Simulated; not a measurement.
Reactions of `[CH3][Zn][PH2]`.

Gas-phase electronic energies from the program, PBE0-D4/def2-TZVP geometries. CCSD(T)/CBS adds triple-zeta CCSD(T) − MP2 to the extrapolated MP2 energy (def2 sets, frozen cores). This one scheme is used for every species. DFT in def2-TZVPP. Scalar relativity is left out up to krypton. Each species was taken in one conformer, which may not be the lowest.

```csv
reaction,CCSD(T)/CBS(def2) (eV)
`[CH3][Zn][PH2]` + `[NH2][ZnH]` → `P[NH][ZnH]` + `[CH3][ZnH]`,0.76
`[CH3][Zn][PH2]` + `[SiH3]S` → `[CH3][Zn][S][SiH3]` + PH₃,-0.62
`[CH3][Zn][PH2]` + `O[SiH2]O` → `O[SiH2]OP` + `[CH3][ZnH]`,?
`[CH3][Zn][PH2]` + trimethylsilanol → `[CH3][Zn][O][Si](C)(C)C` + PH₃,-0.23
`[CH3][Zn][PH2]` + `C1N[SiH2]1` → `PN1C[SiH2]1` + `[CH3][ZnH]`,0.66
`[CH3][Zn][PH2]` + H–F → `[CH3][Zn][F]` + PH₃,-0.36
`[CH3][Zn][PH2]` + CH₃OH → `C[O][Zn][CH3]` + PH₃,?
`[CH3][Zn][PH2]` + NH₃ → `[CH3][Zn][NH2]` + PH₃,0.37
`[CH3][Zn][PH2]` + `N=C(F)F` → `FC(F)=NP` + `[CH3][ZnH]`,?
`[CH3][Zn][PH2]` + `[OH][AlH2]` → `[AlH2][O]P` + `[CH3][ZnH]`,0.73
```

(1) Fill in the missing values. (Best estimate.)

Largest T1 diagnostic: 0.016, for `[NH2][ZnH]`.

Results:

(1) The program gave: `[CH3][Zn][PH2]` + `O[SiH2]O` → `O[SiH2]OP` + `[CH3][ZnH]`: +0.78 eV; `[CH3][Zn][PH2]` + CH₃OH → `C[O][Zn][CH3]` + PH₃: +0.13 eV; `[CH3][Zn][PH2]` + `N=C(F)F` → `FC(F)=NP` + `[CH3][ZnH]`: +0.89 eV.

Wall times of runs on species here: PBE0-D4/def2-TZVP vibrational analysis (22 runs), 1.2 s to 3.1 min each. They ran on 2 to 4 threads of various AMD EPYC, Arm Neoverse and Intel Xeon processors (where recorded), plus one NVIDIA H100 GPU for 2 of the runs. Some shared hosts and GPUs; development build.
